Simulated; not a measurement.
Ionisation ladder of radon, from Rn I to Rn XXII. Each ion is in the ground configuration listed by NIST, and IE = E(next ion) - E(this ion). All-electron calculation, scalar-relativistic Kohn-Sham, BLYP, spin-polarised, spherical densities, finite nucleus; open shells are filled with parallel spins first (spin-orbit coupling, left out, can overturn this in heavy ions); Fermi nuclear charge, rms radius 5.6915 fm. Program: a radial shooting solver on a logarithmic mesh with Libxc functionals.

| species | configuration | E (hartree) | IE, Delta-SCF (eV) | -e(HOMO) (eV) | HOMO | <r> HOMO (bohr) | IE, NIST (eV) | kind | error (eV) |
|---|---|---|---|---|---|---|---|---|---|
| Rn I | [Rn] | -23548.5163 | 11.434 | 7.543 | 6p | 2.49 | 10.749 | exp. | +0.685 |
| Rn II | [Hg] 6p5 | -23548.0961 | 19.718 | 15.470 | 6p down | 2.36 | 19.0 | theory | +0.728 |
| Rn III | [Hg] 6p4 | -23547.3714 | 28.621 | 24.087 | 6p down | 2.26 | 29 | semi-emp. | -0.779 |
| Rn IV | [Hg] 6p3 | -23546.3196 | 40.293 | 35.316 | 6p up | 2.16 | 37 | theory | +3.393 |
| Rn V | [Hg] 6p2 | -23544.8389 | 50.537 | 45.380 | 6p up | 2.09 | 53 | theory | -2.363 |
| Rn VI | [Hg] 6p1 | -23542.9817 | 61.078 | 55.797 | 6p up | 2.03 | 64 | theory | -2.922 |
| Rn VII | [Hg] | -23540.7372 | 91.506 | 85.202 | 6s | 1.69 | 88 | theory | +3.506 |
| Rn VIII | [Xe] 4f14 5d10 6s1 | -23537.3744 | 105.61 | 99.082 | 6s up | 1.65 | 102 | theory | +3.6 |
| Rn IX | [Xe] 4f14 5d10 | -23533.4932 | 156.37 | 146.38 | 5d | 1.04 | 154 | theory | +2.4 |
| Rn X | [Xe] 4f14 5d9 | -23527.7466 | 176.85 | 166.61 | 5d down | 1.02 | 174 | theory | +3.0 |
| Rn XI | [Xe] 4f14 5d8 | -23521.2473 | 197.82 | 187.35 | 5d down | 1.00 | 195 | theory | +2.8 |
| Rn XII | [Xe] 4f14 5d7 | -23513.9775 | 219.23 | 208.56 | 5d down | 0.987 | 218 | theory | +1.2 |
| Rn XIII | [Xe] 4f14 5d6 | -23505.9209 | 241.09 | 230.20 | 5d down | 0.972 | 240 | theory | +1.1 |
| Rn XIV | [Xe] 4f14 5d5 | -23497.0611 | 269.44 | 258.06 | 5d up | 0.956 | 264 | theory | +5.4 |
| Rn XV | [Xe] 4f14 5d4 | -23487.1594 | 292.73 | 281.17 | 5d up | 0.943 | 293 | theory | -0.3 |
| Rn XVI | [Xe] 4f14 5d3 | -23476.4016 | 316.40 | 304.67 | 5d up | 0.930 | 317 | theory | -0.6 |
| Rn XVII | [Xe] 4f14 5d2 | -23464.7740 | 340.40 | 328.52 | 5d up | 0.918 | 342 | theory | -1.6 |
| Rn XVIII | [Xe] 4f14 5d1 | -23452.2645 | 364.66 | 352.68 | 5d up | 0.906 | 367 | theory | -2.3 |
| Rn XIX | [Xe] 4f14 | -23438.8635 | 486.29 | 472.99 | 5p | 0.801 | 488 | theory | -1.7 |
| Rn XX | [Kr] 4d10 4f14 5s2 5p5 | -23420.9927 | 513.65 | 500.31 | 5p down | 0.793 | 520 | theory | -6.4 |
| Rn XXI | [Kr] 4d10 4f14 5s2 5p4 | -23402.1165 | 541.13 | 527.73 | 5p down | 0.786 | 550 | theory | -8.9 |
| Rn XXII | [Kr] 4d10 4f14 5s2 5p3 | -23382.2303 | 575.30 | 561.43 | 5p up | 0.779 | 580 | theory | -4.7 |

Reference values: NIST Atomic Spectra Database (exp. = measured, semi-emp. = semi-empirical, theory = theoretical value adopted there). Errors are taken from the NIST values before rounding. The ionisation energy per charge of the ion left behind rises most, in proportion, at Rn IX ([Xe] 4f14 5d10), from 13.201 to 17.375 eV. Open shells are spherical and high-spin; term and fine-structure splittings are not resolved. Spin-orbit splitting is averaged out at the scalar-relativistic level.

Run times: 23 timed runs behind this needed 0.24 to 0.3 s of wall time each (median 0.26 s), on one thread (processor not recorded).
